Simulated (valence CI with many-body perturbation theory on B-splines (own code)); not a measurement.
# A CI+MBPT run for Bh76+

Computed by valence CI with perturbative core correlation (CI+MBPT): three valence electrons over a frozen Dirac-Fock core [Ar] 3d10, a basis of 11 s, 11 p, 9 d, 7 f, 5 g, 2 h, 1 i functions for each j, with the one-electron correlation potential Σ1 (screened to all orders), the two-electron term Σ2, the three-electron term Σ3, Breit, model QED; selected single and double excitations, second order for the rest (own B-spline code, finite nucleus).

Command, and the settings that its task file holds:

```sh
python run_cv.py task.json out
```

```
atom Bh  Z=107  mass_number=270  rms_radius_fm=5.9733
core [Ar] 3d10
valence 4s2 4p1
avg = 1
basis = L
breit = 1
cap = 40000
capref = 1200
cscale = 1
de = 0.0
dress = 0
eps = 2e-08
h = 0.27
hh = 1
l2 = 3
lcore = 6
maxit = 60
n2 = 5
natural = 1
nlev = 60
nno = [7, 7, 6, 5, 4, 2, 1]
nroot = 26
nsp = [4, 4, 3, 2, 1, 0, 0]
pt2 = 1
qed = 1
rpa = 1
s1 = 1
s2 = 1
s3 = 1
screen = 1
tol = 2e-05
```

Problem. Roughly how long does this run take on one core of Arm Neoverse V2, and how much memory?

Solution. 97 s on 1 thread of Arm Neoverse V2 (shared host), peak memory 0.68 GiB.

Log. The first blocks belong to the next ion, which gives the ionisation energy. Fields: 2J, parity (1 odd), roots, reference size, generating configurations, candidates as configurations/state functions, variational space P, stored matrix elements, Davidson steps; e2 is the range of second-order energies in hartree. The first line gives the box (bohr), its intervals, the orbitals and the steps of their self-consistent field. Window is the range of levels sought, series limit the energy at which the first omitted orbital would enter, core excitation an estimate of the first excitation out of the core, left out the lowest levels not solved, and shifts from estimates the range by which levels moved from their first estimate, all in cm⁻¹.

```
rmax 1.9 intervals 55 orbitals 81 references ['4s2 4p', '4s2 4d', '4s 4p2', '4s2 4f', '4s 4p 4d'] scf 2 t 1.2
2J=0 par=0 roots 2 ref 20 generators 2 cand 362/362 P 361/361 nnz 0 it 0
2J=0 par=0 roots 2 ref 20 generators 4 cand 21/21 P 381/381 nnz 0 it 0
   second order: generators 4 cand 1/1 e2 -0.00000 -0.00000
reference levels 730, estimated 263, window 17886236 1/cm; series limit 35743274, core excitation 30472776
2J=1 par=1 roots 7 ref 49 generators 10 cand 5874/9343 P 3582/5333 nnz 3.6e+06 it 4
2J=1 par=1 roots 7 ref 49 generators 15 cand 4111/6558 P 4261/6447 nnz 5.2e+06 it 4
   second order: generators 17 cand 3432/5444 e2 -0.00001 -0.00000
2J=1 par=0 roots 8 ref 45 generators 11 cand 5850/9327 P 4088/5997 nnz 4.2e+06 it 4
2J=1 par=0 roots 8 ref 45 generators 15 cand 3576/5875 P 5018/7543 nnz 6.5e+06 it 4
   second order: generators 21 cand 3691/6032 e2 -0.00001 -0.00000
2J=3 par=1 roots 11 ref 83 generators 11 cand 6691/14957 P 3917/7999 nnz 8.2e+06 it 5
2J=3 par=1 roots 11 ref 83 generators 20 cand 5496/12903 P 5230/11129 nnz 1.6e+07 it 5
   second order: generators 24 cand 4183/9773 e2 -0.00001 -0.00000
2J=3 par=0 roots 12 ref 74 generators 13 cand 8007/18303 P 3933/7999 nnz 7.8e+06 it 4
2J=3 par=0 roots 12 ref 74 generators 21 cand 5441/12877 P 6010/12900 nnz 1.9e+07 it 4
   second order: generators 27 cand 3364/7976 e2 -0.00002 -0.00000
2J=5 par=0 roots 13 ref 79 generators 14 cand 8804/23152 P 3675/7998 nnz 7.6e+06 it 5
2J=5 par=0 roots 13 ref 79 generators 23 cand 6351/17733 P 6620/16466 nnz 2.9e+07 it 7
   second order: generators 27 cand 4703/13143 e2 -0.00003 -0.00000
2J=5 par=1 roots 11 ref 90 generators 10 cand 7397/18692 P 3567/7998 nnz 7.8e+06 it 6
2J=5 par=1 roots 11 ref 90 generators 21 cand 6468/17700 P 5543/13288 nnz 2.1e+07 it 6
   second order: generators 24 cand 5860/16742 e2 -0.00002 -0.00001
2J=7 par=1 roots 7 ref 80 generators 9 cand 8514/23509 P 3501/8000 nnz 7.8e+06 it 4
2J=7 par=1 roots 7 ref 80 generators 17 cand 6218/18086 P 5271/13027 nnz 2e+07 it 4
   second order: generators 23 cand 5816/17749 e2 -0.00005 -0.00001
2J=7 par=0 roots 7 ref 60 generators 9 cand 8508/23485 P 3473/7998 nnz 7.5e+06 it 4
2J=7 par=0 roots 7 ref 60 generators 12 cand 6201/18046 P 5861/15115 nnz 2.5e+07 it 4
   second order: generators 18 cand 3813/10929 e2 -0.00003 -0.00001
2J=9 par=0 roots 3 ref 41 generators 6 cand 7403/20454 P 3406/7772 nnz 7.9e+06 it 4
2J=9 par=0 roots 3 ref 41 generators 8 cand 5261/15220 P 4547/11114 nnz 1.5e+07 it 4
   second order: generators 14 cand 5527/16916 e2 -0.00003 -0.00001
2J=9 par=1 roots 2 ref 55 generators 6 cand 7400/20403 P 2729/5656 nnz 4e+06 it 4
2J=9 par=1 roots 2 ref 55 generators 7 cand 5944/17301 P 3905/8892 nnz 9.6e+06 it 4
   second order: generators 11 cand 4768/14065 e2 -0.00004 -0.00002
2J=11 par=0 roots 1 ref 18 generators 1 cand 2491/6648 P 1814/3862 nnz 2.2e+06 it 4
2J=11 par=0 roots 1 ref 18 generators 2 cand 3402/9114 P 2270/5153 nnz 4.3e+06 it 4
   second order: generators 2 cand 2946/7823 e2 -0.00001 -0.00001
left out: unestimated 26038862, estimated 19049292, shifts from estimates -2 to 34
operators 2.1
```

The Davidson iterations converged.

The last digits are not significant, and no measured levels were compared; by estimate large intervals hold to a few tenths of a per cent, small ones and those within an open d or f shell to about a per cent.

| Item | Value |
| --- | --- |
| Valence energy | -769.8337 hartree |
| Ionisation energy | 6759.6 eV (NIST: 6760 ± 110 eV (theoretical)) |
| Reference configurations for the orbitals | 4s2 4p, 4s2 4d, 4s 4p2, 4s2 4f, 4s 4p 4d |
| Radial orbitals | 81 |
| Box radius | 1.939 bohr |
| Largest variational space | 16466 |
| Lowest levels | (4s^2 4p1/2) J=1/2 0.000, (4s 4p1/2^2) J=1/2 14.405, (4s^2 4p3/2) J=3/2 54.137, (4s 4p1/2 4p3/2) J=3/2 [a] 66.709, (4s 4p1/2 4p3/2) J=5/2 67.826, (4s 4p1/2 4p3/2) J=3/2 [b] 69.198, (4s 4p1/2 4p3/2) J=1/2 69.422, (4s^2 4d3/2) J=3/2 75.315, (4p1/2^2 4p3/2) J=3/2 83.528, (4s^2 4d5/2) J=5/2 85.226, (4s 4p1/2 4d3/2) J=3/2 [a] 86.796, (4s 4p1/2 4d3/2) J=5/2 87.886, (4s 4p1/2 4d3/2) J=1/2 89.500, (4s 4p1/2 4d3/2) J=3/2 [b] 89.848 Ry |

Levels are named by their leading jj configuration (3d3/2^4 stands for four electrons in 3d with j = 3/2), which in mixed levels can hold well under half, so a name can repeat and another be missing. Letters in brackets count levels of one name in rising energy.
